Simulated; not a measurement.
Initial-state core-level shifts of neutral radium when its valence configuration changes from [Rn] 7s2. Calculated with a radial shooting solver on a logarithmic mesh with Libxc functionals: non-relativistic Kohn-Sham, r2SCAN, spin-polarised, spherical densities, point nucleus; open shells are filled with parallel spins first (spin-orbit coupling, left out, can overturn this in heavy ions); meta-GGA in the generalised Kohn-Sham scheme; relativity is left out, which matters for an element this heavy. Shifts are changes of the shell-averaged eigenvalues in eV (positive: less bound); the change of the density at the nucleus, which sets a Mossbauer isomer shift, is in e/bohr^3, on a base of 4.91e+05.

valence              1s      3d      4f      6s  density at nucleus
6d2              +3.053  +3.115  +3.103  +3.025              -13.63
6d1 7s1          +1.744  +1.777  +1.770  +1.704               -7.10
5f1 7s1          +1.578  +1.808  +1.809  +0.788               -9.30
5f0.5 6d1 7s0.5  +1.106  +1.197  +1.190  +0.892              -10.52
5f1.5 7s0.5      +1.812  +2.112  +2.116  +0.831              -13.11
7s1.5 7p0.5      -0.415  -0.416  -0.416  -0.406               -2.80
5f2              +1.930  +2.296  +2.304  +0.759              -16.90

Run times: 8 timed runs behind this took 0.22 to 2.4 s of wall time each (median 0.47 s), on one thread (processor not recorded).
